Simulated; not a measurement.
Geometry optimisation, DFT PBE, scalar-relativistic, plane waves, PAW.

Input file:

```yaml
crystal:
  lattice:
    - [0.0, 5.43, 5.43]
    - [5.43, 0.0, 5.43]
    - [5.43, 5.43, 0.0]
  atoms:
    - { symbol: Si, position: [0.0, 0.0, 0.0] }
    - { symbol: Si, position: [0.125, 0.125, 0.125] }
    - { symbol: Si, position: [0.0, 0.0, 0.5] }
    - { symbol: Si, position: [0.125, 0.125, 0.625] }
    - { symbol: Si, position: [0.0, 0.5, 0.0] }
    - { symbol: Si, position: [0.125, 0.625, 0.125] }
    - { symbol: Si, position: [0.0, 0.5, 0.5] }
    - { symbol: Si, position: [0.125, 0.625, 0.625] }
    - { symbol: Si, position: [0.5, 0.0, 0.0] }
    - { symbol: Si, position: [0.625, 0.125, 0.125] }
    - { symbol: Si, position: [0.5, 0.0, 0.5] }
    - { symbol: Si, position: [0.625, 0.125, 0.625] }
    - { symbol: Si, position: [0.5, 0.5, 0.0] }
    - { symbol: Si, position: [0.625, 0.625, 0.125] }
    - { symbol: Si, position: [0.5, 0.5, 0.5] }
    - { symbol: Si, position: [0.625, 0.625, 0.625] }
    - { symbol: F, position: [0.8713546, 0.375966, 0.8804294] }
total_charge: -1
basis:
  ecutwfc: 420.0
kpoints:
  mp_grid: { grid: [2, 2, 2] }
hamiltonian:
  xc: pbe
  pseudopotentials: { kind: paw, paw: { folder: soft_1 } }
scf:
  occupations: { method: fermi_dirac, width: 0.02 }
  lower_state_search: "off"
relax:
  f_tol: 0.03
  max_steps: 60
  adjacent_minimum: "off"
```

Run as:

```bash
$ dft run input.yaml --threads 1 --pin off --max-ram 3072MiB --backend cpu --events-out ev --progress --plain --runs-dir out
```

Q: Where does it end, and by what steps?

A: The run converged. Limits of this set-up: charged cell in a uniform background, uncorrected. After 2 steps the energy has fallen by 0.023 eV; Si9 moved furthest, 0.02 Å.

```csv
step,energy less start (eV),largest force component (eV/Å),accepted
0,0.0000,0.227,yes
1,-0.0217,0.062,yes
2,-0.0230,0.022,yes
```

```xyz
17
Lattice="0.0000 5.4300 5.4300 5.4300 0.0000 5.4300 5.4300 5.4300 0.0000" Properties=species:S:1:pos:R:3
Si -0.003 0.005 -0.006
Si 1.360 1.370 1.355
Si 2.707 2.728 0.010
Si 4.066 4.072 1.357
Si 2.718 0.001 2.715
Si 4.065 1.356 4.075
Si 5.423 2.706 2.723
Si 6.789 4.071 4.081
Si 0.016 2.728 2.702
Si 1.359 4.075 4.060
Si 2.707 5.419 2.702
Si 4.076 6.788 4.071
Si 2.717 2.716 5.429
Si 4.088 4.074 6.786
Si 5.445 5.419 5.440
Si 6.788 6.778 6.789
F 6.802 9.506 6.782
```

Whether the end is a true minimum wasn't checked by a vibrational analysis.

Time of the run: 25 s on 1 thread of Arm Neoverse V1 (shared host), peak memory 0.52 GiB.
